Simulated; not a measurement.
Question: The mean radii <r> (bohr) of the occupied orbitals of an atom or ion are listed with their occupations. Method: Dirac Kohn-Sham, LDA (Slater exchange, Perdew-Wang correlation), spin-unpolarised, spherical densities, point nucleus; computed with a radial shooting solver on a logarithmic mesh with Libxc functionals.

| orbital | occ. | <r> |
|---|---|---|
| 1s1/2 | 2 | 0.01101 |
| 2s1/2 | 2 | 0.04532 |
| 2p1/2 | 2 | 0.03590 |
| 2p3/2 | 4 | 0.04811 |
| 3s1/2 | 2 | 0.1192 |
| 3p1/2 | 2 | 0.1111 |
| 3p3/2 | 4 | 0.1329 |
| 3d3/2 | 4 | 0.1136 |
| 3d5/2 | 6 | 0.1198 |
| 4s1/2 | 2 | 0.2565 |
| 4p1/2 | 2 | 0.2531 |
| 4p3/2 | 4 | 0.2939 |
| 4d3/2 | 4 | 0.2863 |
| 4d5/2 | 6 | 0.2976 |
| 4f5/2 | 6 | 0.2782 |
| 4f7/2 | 8 | 0.2836 |
| 5s1/2 | 2 | 0.5147 |
| 5p1/2 | 2 | 0.5277 |
| 5p3/2 | 4 | 0.6120 |
| 5d3/2 | 4 | 0.6597 |
| 5d5/2 | 6 | 0.6873 |
| 6s1/2 | 2 | 1.109 |
| 6p1/2 | 2 | 1.214 |
| 6p3/2 | 4 | 1.469 |
| 5f5/2 | 6 | 0.8859 |
| 5f7/2 | 8 | 0.9117 |
| 6d3/2 | 0.8 | 2.002 |
| 6d5/2 | 1.2 | 2.107 |

Name the element and its charge. Open shells, if any, are shared by 2j + 1.

Answer: Z = 105, dubnium, charge +3: Db3+ in [Rn] 5f14 6d2. The 1s radius gives Z: for a bare nucleus <r> = (2 gamma + 1)/(2Z) with gamma = sqrt(1 - (Z/c)^2), 0.01088 bohr for Z = 105, and screening makes it slightly larger (0.01101 here). The occupations add up to 102, and the charge is Z minus that.

Time and hardware: the calculation behind this took 0.25 s of wall time on one thread (processor not recorded).
